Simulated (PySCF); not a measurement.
# Effect of structural changes

Computed with TDA PBE0/def2-SVP excited states, vertical, gas phase in PySCF 2.14.0. Geometry: GFN2-xTB.

Each molecule in one low-energy conformer.

(1) How does the vertical S1–T1 gap change along this series?
- C[N+](C)(C)/C=C/C=C/O (H replaced by OH)
- C[N+](C)(C)/C=C/C=C/F (H replaced by F)
- CO/C=C/C=C/[N+](C)(C)C (H replaced by OCH3)
- C[N+](C)(C)/C=C/C=C/N (H replaced by NH2)

Results:

(1) 
```csv
molecule,S1 (eV),S1 from,f(S1),T1 (eV),T1 from,S1 − T1 (eV),S0–T1 spin-orbit coupling (cm⁻¹),S1–T1 spin-orbit coupling (cm⁻¹)
C[N+](C)(C)/C=C/C=C/O,5.67,HOMO→LUMO,1.040,2.96,HOMO→LUMO,2.70,0.15,0.06
C[N+](C)(C)/C=C/C=C/F,6.09,HOMO→LUMO,1.005,3.15,HOMO→LUMO,2.95,0.09,0.01
CO/C=C/C=C/[N+](C)(C)C,5.47,HOMO→LUMO,1.054,2.97,HOMO→LUMO,2.50,0.15,0.06
C[N+](C)(C)/C=C/C=C/N,5.49,HOMO→LUMO,1.312,2.87,HOMO→LUMO,2.63,0.10,0.13
```
The vertical S1–T1 gap is lowest for CO/C=C/C=C/[N+](C)(C)C and highest for C[N+](C)(C)/C=C/C=C/F.

Timing: 4 timed runs behind this (inputs of 22 to 26 atoms) took 47 s to 2.2 min of wall time each, on one thread of various Arm Neoverse processors. The hosts were shared, so the times are rough.
